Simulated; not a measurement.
Results of a calculation; reference values are marked as such.
All-electron atom: Ta2+ in [Xe] 4f14 5d3.

Code: a radial shooting solver on a logarithmic mesh with Libxc functionals. Model: Dirac Kohn-Sham, PBEsol, spin-unpolarised, spherical densities, point nucleus; open shells fill j = l - 1/2 first.

Energy parts (hartree):
part                       energy
total                 -15620.4126
kinetic                17537.6810
electron-nucleus      -38928.7168
Hartree                 6082.9027
exchange-correlation    -312.2795

Orbitals (lengths in bohr, moments of r in powers of bohr):
[
 {"orbital": "1s1/2", "occ.": "2", "eigenvalue (hartree)": "-2472.113", "<r^2>": "0.0004788"},
 {"orbital": "2s1/2", "occ.": "2", "eigenvalue (hartree)": "-424.9201", "<r^2>": "0.007318"},
 {"orbital": "2p1/2", "occ.": "2", "eigenvalue (hartree)": "-406.1169", "<r^2>": "0.005235"},
 {"orbital": "2p3/2", "occ.": "4", "eigenvalue (hartree)": "-359.4603", "<r^2>": "0.006438"},
 {"orbital": "3s1/2", "occ.": "2", "eigenvalue (hartree)": "-97.75667", "<r^2>": "0.04789"},
 {"orbital": "3p1/2", "occ.": "2", "eigenvalue (hartree)": "-89.40443", "<r^2>": "0.04400"},
 {"orbital": "3p3/2", "occ.": "4", "eigenvalue (hartree)": "-79.36136", "<r^2>": "0.05063"},
 {"orbital": "3d3/2", "occ.": "4", "eigenvalue (hartree)": "-65.26239", "<r^2>": "0.03934"},
 {"orbital": "3d5/2", "occ.": "6", "eigenvalue (hartree)": "-63.07443", "<r^2>": "0.04116"},
 {"orbital": "4s1/2", "occ.": "2", "eigenvalue (hartree)": "-20.36178", "<r^2>": "0.2379"},
 {"orbital": "4p1/2", "occ.": "2", "eigenvalue (hartree)": "-16.92087", "<r^2>": "0.2459"},
 {"orbital": "4p3/2", "occ.": "4", "eigenvalue (hartree)": "-14.60505", "<r^2>": "0.2820"},
 {"orbital": "4d3/2", "occ.": "4", "eigenvalue (hartree)": "-8.95286", "<r^2>": "0.3097"},
 {"orbital": "4d5/2", "occ.": "6", "eigenvalue (hartree)": "-8.52745", "<r^2>": "0.3235"},
 {"orbital": "4f5/2", "occ.": "6", "eigenvalue (hartree)": "-1.50345", "<r^2>": "0.5114"},
 {"orbital": "4f7/2", "occ.": "8", "eigenvalue (hartree)": "-1.43058", "<r^2>": "0.5306"},
 {"orbital": "5s1/2", "occ.": "2", "eigenvalue (hartree)": "-3.23515", "<r^2>": "1.365"},
 {"orbital": "5p1/2", "occ.": "2", "eigenvalue (hartree)": "-2.23919", "<r^2>": "1.689"},
 {"orbital": "5p3/2", "occ.": "4", "eigenvalue (hartree)": "-1.91699", "<r^2>": "1.994"},
 {"orbital": "5d3/2", "occ.": "3", "eigenvalue (hartree)": "-0.68058", "<r^2>": "4.503"},
 {"orbital": "5d5/2", "occ.": "0", "eigenvalue (hartree)": "-0.65493", "<r^2>": "4.782"},
 {"orbital": "6s1/2", "occ.": "0", "eigenvalue (hartree)": "-0.67037", "<r^2>": "9.352"},
 {"orbital": "6p1/2", "occ.": "0", "eigenvalue (hartree)": "-0.47872", "<r^2>": "13.48"},
 {"orbital": "6p3/2", "occ.": "0", "eigenvalue (hartree)": "-0.44249", "<r^2>": "15.39"}
]

The highest occupied level is 5d3/2 at -18.519 eV. Summed over all electrons, <r^2> = 41.02 bohr^2, which gives a Langevin (diamagnetic) susceptibility term of -32.5 x 10^-6 cm^3/mol. The density falls to 0.001 e/bohr^3 at r = 3.72 bohr.

The calculation behind this took 0.23 s of wall time on one thread (processor not recorded).
